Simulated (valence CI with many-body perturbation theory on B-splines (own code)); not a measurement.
## E1 transitions of Fr56+

Calculated by valence CI with perturbative core correlation (CI+MBPT): three valence electrons over a frozen Dirac-Fock core [Ar] 3d10, a basis of 11 s, 11 p, 10 d, 8 f, 5 g, 2 h functions for each j, with the one-electron correlation potential Σ1, the two-electron term Σ2, the three-electron term Σ3, Breit, model QED; selected CI, second order for the rest, scaled by the run's own slope (own B-spline code, finite nucleus).

The last digits are not significant, and no measured levels were compared; by estimate large intervals hold to a few tenths of a per cent, small ones and those within an open d or f shell to about a per cent.

Lines 51 to 100 of 565 in falling wavelength, among levels below 1326.3 eV, chosen from the strongest by gf and those to the six lowest levels. Wavelengths and rates use the calculated energies. Electric multipoles are in the length gauge, E1 and E2 with the static RPA response of the core. Weak lines are less certain than strong ones. Lines between different terms over intervals too small for the method are left out, as are lines whose strength nearly cancels. The highest levels of a list are the least certain.

Levels are named by their leading jj configuration (3d3/2^4 stands for four electrons in 3d with j = 3/2), which in mixed levels can hold well under half, so a name can repeat and another be missing. Letters in brackets count levels of one name in rising energy.

| λ vac (nm) | Upper | Lower | A (s⁻¹) | S (a.u.) |
| --- | --- | --- | --- | --- |
| 8.647 | (4p1/2 4p3/2 4f7/2) J=5/2 [a] | (4s 4p3/2 4f7/2) J=7/2 [a] | 3.92e+10 | 7.50e-02 |
| 8.521 | (4p1/2 4p3/2 4d5/2) J=7/2 [a] | (4s 4p3/2 4d5/2) J=9/2 | 6.81e+10 | 1.66e-01 |
| 8.509 | (4p1/2 4p3/2 4f7/2) J=11/2 | (4s 4p3/2 4f7/2) J=11/2 | 4.11e+10 | 1.50e-01 |
| 8.484 | (4p1/2 4p3/2^2) J=3/2 | (4s 4p3/2^2) J=5/2 | 7.03e+10 | 8.47e-02 |
| 8.474 | (4p1/2 4p3/2 4d5/2) J=5/2 [b] | (4s 4p3/2 4d5/2) J=7/2 [a] | 3.82e+10 | 6.89e-02 |
| 8.461 | (4p1/2^2 4p3/2) J=3/2 | (4s 4p1/2 4p3/2) J=5/2 | 9.76e+10 | 1.17e-01 |
| 8.397 | (4p1/2 4p3/2^2) J=5/2 | (4s 4p3/2^2) J=5/2 | 4.41e+10 | 7.73e-02 |
| 8.282 | (4p1/2 4p3/2 4d5/2) J=9/2 | (4s 4p3/2 4d5/2) J=9/2 | 4.35e+10 | 1.22e-01 |
| 8.242 | (4p1/2 4p3/2 4d3/2) J=5/2 [b] | (4s 4p3/2 4d3/2) J=7/2 | 7.52e+10 | 1.25e-01 |
| 7.871 | (4p1/2^2 4p3/2) J=3/2 | (4s 4p1/2 4p3/2) J=3/2 [a] | 2.52e+10 | 2.42e-02 |
| 7.166 | (4s 4p1/2 4d3/2) J=3/2 [a] | (4s 4p1/2 4p3/2) J=3/2 [b] | 2.78e+10 | 2.02e-02 |
| 6.770 | (4s 4p1/2 4d3/2) J=5/2 | (4s 4p1/2 4p3/2) J=3/2 [b] | 5.01e+09 | 4.60e-03 |
| 6.599 | (4s 4p1/2 4d3/2) J=3/2 [a] | (4s 4p1/2 4p3/2) J=5/2 | 9.30e+09 | 5.28e-03 |
| 6.333 | (4p1/2 4d3/2 4d5/2) J=9/2 | (4p1/2 4p3/2 4d5/2) J=9/2 | 6.39e+10 | 8.01e-02 |
| 6.262 | (4s 4p1/2 4d3/2) J=5/2 | (4s 4p1/2 4p3/2) J=5/2 | 3.92e+10 | 2.85e-02 |
| 6.235 | (4s 4p1/2 4d3/2) J=3/2 [a] | (4s 4p1/2 4p3/2) J=3/2 [a] | 1.04e+10 | 4.97e-03 |
| 6.214 | (4s 4p1/2 4d3/2) J=1/2 | (4s 4p1/2 4p3/2) J=3/2 [b] | 4.06e+09 | 9.63e-04 |
| 6.135 | (4s 4p1/2 4d3/2) J=3/2 [b] | (4s 4p1/2 4p3/2) J=3/2 [b] | 1.17e+10 | 5.32e-03 |
| 5.933 | (4s 4p1/2 4d3/2) J=5/2 | (4s 4p1/2 4p3/2) J=3/2 [a] | 1.75e+09 | 1.08e-03 |
| 5.929 | (4s^2 4d3/2) J=3/2 | (4s^2 4p3/2) J=3/2 | 1.82e+10 | 7.50e-03 |
| 5.715 | (4s 4p1/2 4d3/2) J=3/2 [b] | (4s 4p1/2 4p3/2) J=5/2 | 1.48e+09 | 5.44e-04 |
| 5.611 | (4s 4p3/2 4f7/2) J=3/2 | (4s 4p3/2 4d5/2) J=1/2 | 1.24e+11 | 4.32e-02 |
| 5.595 | (4s 4p3/2 4f7/2) J=7/2 [a] | (4s 4p3/2 4d5/2) J=7/2 [a] | 7.18e+10 | 4.96e-02 |
| 5.577 | (4s 4d3/2 4f7/2) J=7/2 [b] | (4s 4d3/2 4d5/2) J=5/2 [c] | 7.77e+10 | 5.32e-02 |
| 5.506 | (4s 4d3/2 4f7/2) J=3/2 | (4s 4d3/2 4d5/2) J=1/2 | 1.86e+11 | 6.12e-02 |
| 5.502 | (4s 4p1/2 4d3/2) J=1/2 | (4s 4p1/2 4p3/2) J=3/2 [a] | 1.23e+10 | 2.03e-03 |
| 5.476 | (4s 4d3/2 4f7/2) J=7/2 [b] | (4s 4d3/2 4d5/2) J=5/2 [b] | 7.58e+10 | 4.92e-02 |
| 5.470 | (4s 4p1/2 4f7/2) J=5/2 | (4s 4p1/2 4d5/2) J=3/2 | 3.24e+11 | 1.57e-01 |
| 5.458 | (4s 4p1/2 4f7/2) J=7/2 [b] | (4s 4p1/2 4d5/2) J=5/2 [b] | 2.53e+11 | 1.62e-01 |
| 5.440 | (4s 4p1/2 4d3/2) J=3/2 [b] | (4s 4p1/2 4p3/2) J=3/2 [a] | 2.85e+10 | 9.05e-03 |
| 5.419 | (4s 4p3/2 4f7/2) J=7/2 [a] | (4s 4p3/2 4d5/2) J=5/2 [a] | 1.74e+11 | 1.10e-01 |
| 5.391 | (4s^2 4f7/2) J=7/2 | (4s^2 4d5/2) J=5/2 | 3.21e+11 | 1.98e-01 |
| 5.385 | (4s 4d3/2 4f7/2) J=7/2 [b] | (4s 4d3/2 4d5/2) J=7/2 [b] | 7.14e+10 | 4.41e-02 |
| 5.368 | (4p1/2^2 4f7/2) J=7/2 | (4p1/2^2 4d5/2) J=5/2 | 2.59e+11 | 1.58e-01 |
| 5.366 | (4s 4p3/2 4f5/2) J=5/2 | (4s 4p3/2 4d5/2) J=3/2 [a] | 1.27e+11 | 5.80e-02 |
| 5.366 | (4s 4p1/2 4f7/2) J=7/2 [a] | (4s 4p1/2 4d5/2) J=5/2 [a] | 3.02e+11 | 1.84e-01 |
| 5.361 | (4s 4p3/2 4f7/2) J=7/2 [b] | (4s 4p3/2 4d5/2) J=7/2 [b] | 6.67e+10 | 4.06e-02 |
| 5.353 | (4s 4d3/2 4f7/2) J=7/2 [a] | (4s 4d3/2 4d5/2) J=5/2 [a] | 1.94e+11 | 1.18e-01 |
| 5.350 | (4s 4d3/2 4f7/2) J=5/2 [a] | (4s 4d3/2 4d5/2) J=3/2 [a] | 2.42e+11 | 1.10e-01 |
| 5.350 | (4s 4p1/2 4f7/2) J=9/2 | (4s 4p1/2 4d5/2) J=7/2 | 2.51e+11 | 1.90e-01 |
| 5.347 | (4s 4p1/2 4d5/2) J=5/2 [a] | (4s 4p1/2 4p3/2) J=3/2 [b] | 7.26e+09 | 3.29e-03 |
| 5.344 | (4p1/2 4p3/2 4f7/2) J=7/2 [b] | (4p1/2 4p3/2 4d5/2) J=5/2 [a] | 1.87e+11 | 1.12e-01 |
| 5.338 | (4s 4d3/2 4f7/2) J=9/2 [b] | (4s 4d3/2 4d5/2) J=7/2 [b] | 2.07e+11 | 1.55e-01 |
| 5.338 | (4s 4p3/2 4f7/2) J=9/2 [b] | (4s 4p3/2 4d5/2) J=7/2 [b] | 1.46e+11 | 1.10e-01 |
| 5.335 | (4s 4d3/2 4f7/2) J=5/2 [b] | (4s 4p3/2 4f5/2) J=3/2 [a] | 1.31e+11 | 5.91e-02 |
| 5.326 | (4s 4d3/2 4d5/2) J=7/2 [b] | (4s 4p3/2 4d3/2) J=5/2 [b] | 8.52e+10 | 5.08e-02 |
| 5.318 | (4p1/2 4p3/2 4f7/2) J=5/2 [a] | (4p1/2 4p3/2 4d5/2) J=3/2 [a] | 3.13e+11 | 1.40e-01 |
| 5.300 | (4p1/2 4p3/2 4f7/2) J=7/2 [a] | (4p1/2 4p3/2 4d5/2) J=7/2 [a] | 7.47e+10 | 4.39e-02 |
| 5.297 | (4s 4d3/2 4f7/2) J=9/2 [a] | (4s 4d3/2 4d5/2) J=7/2 [a] | 2.29e+11 | 1.68e-01 |
| 5.286 | (4s 4d3/2 4f7/2) J=11/2 | (4s 4d3/2 4d5/2) J=9/2 | 2.06e+11 | 1.81e-01 |

Timing: the calculation behind this took 1.7 min on one thread of Arm Neoverse V1. The host was shared with other jobs.
